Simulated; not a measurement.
Series: mixed sandwiches, spin qubits among them. Gas-phase values, no solvent. Each species was relaxed from one start; no search for lower structures was made at this level. Multiplicities of some members were assumed. In the def2 sets, heavy atoms carry core potentials.

Computed with PBE-D3(BJ)/def2-TZVP // r2SCAN-D4/def2-SVP.

```tsv
species	vertical ionisation energy (Delta-SCF) (eV)	coordination number	mean distance from the central atom to its bonded neighbours (Å)
CpV(C7H7) (trovacene)	–	12	2.208
CpTi(C7H7) (troticene)	[?]	12	2.249
CpCr(C7H7)	5.47	[?]	2.156
CpCo(C4H4)	[?]	9	2.005
CpSc(cot)	[?]	13	2.402
CpY(cot)	7.21	13	2.569
[CpFe(C6H6)]+	12.41	11	[?]
CpFe(C6H6)	–	11	2.128
```

Task: Complete the blanks.

Result: 
- CpTi(C7H7) (troticene), vertical ionisation energy (Delta-SCF) (eV): 6.80
- CpCr(C7H7), coordination number: 12
- CpCo(C4H4), vertical ionisation energy (Delta-SCF) (eV): 7.49
- CpSc(cot), vertical ionisation energy (Delta-SCF) (eV): 7.28
- [CpFe(C6H6)]+, mean distance from the central atom to its bonded neighbours (Å): 2.067
